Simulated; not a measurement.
boron monoxide dimer (B2O2), singlet, geometry from GFN2-xTB; the program with CAM-B3LYP/3-21G.

Starting point, a job that works:

The program was given this input:
Input:
```yaml
crystal:
  periodic: [false, false, false]
  atoms:
    - {symbol: O, position_ang: [-0.00000000, -0.00000000, -1.99737313]}
    - {symbol: B, position_ang: [-0.00000000, -0.00000000, -0.80940457]}
    - {symbol: B, position_ang: [0.00000000, 0.00000000, 0.80940457]}
    - {symbol: O, position_ang: [0.00000000, 0.00000000, 1.99737313]}
basis:
  gaussian:
    orbitals: 3-21G.json
hamiltonian:
  xc: cam_b3lyp
```
The basis file holds 3-21G in the JSON format of the Basis Set Exchange.

It converges to -199.04986 Eh.

Edit:
```diff
   xc: cam_b3lyp
+total_charge: 1
```

Question: What does the program do after this edit?

Answer: The charge was typed as 1. The run ends without an error, but with the wrong result: -198.53436 Eh against -199.04986 Eh for the correct input (323.5 kcal/mol). Signs: <S^2> 0.75 in place of 0.00.

Edit:
```diff
   xc: cam_b3lyp
+magnetization: {spin_polarized: true, initial_magnetization: 1}
```

Question: Predict the outcome of the edited job.

Answer: initial_magnetization was given the multiplicity, not the unpaired electrons. The program stops before any SCF cycle: `Error: a molecule whose nuclei and cores have a total charge of 26 cannot have a net charge of 0 together with 1 unpaired electrons`.

Edit:
```diff
 crystal:
-  periodic: [false, false, false]
   atoms:
```

Question: What happens when this is run?

Answer: periodic was left out. The program stops before any SCF cycle: `Error: YAML parse error: error: line 2 column 3: crystal: missing field 'lattice' (a structure is typed as 'lattice' and 'atoms', a molecule's as 'atoms' in Å alone, or read from a run's directory, 'checkpoint')`.

Edit:
Input:
```diff
-    - {symbol: O, position_ang: [0.00000000, 0.00000000, 1.99737313]}
+    - {symbol: O, position_ang: [0.00000000, 0.00000000, 1.16579514]}
 basis:
```

Question: What does the program do after this edit?

Answer: Two atoms were placed far too close. The run ends without an error, but with the wrong result: -186.96040 Eh against -199.04986 Eh for the correct input (12.09 Eh).
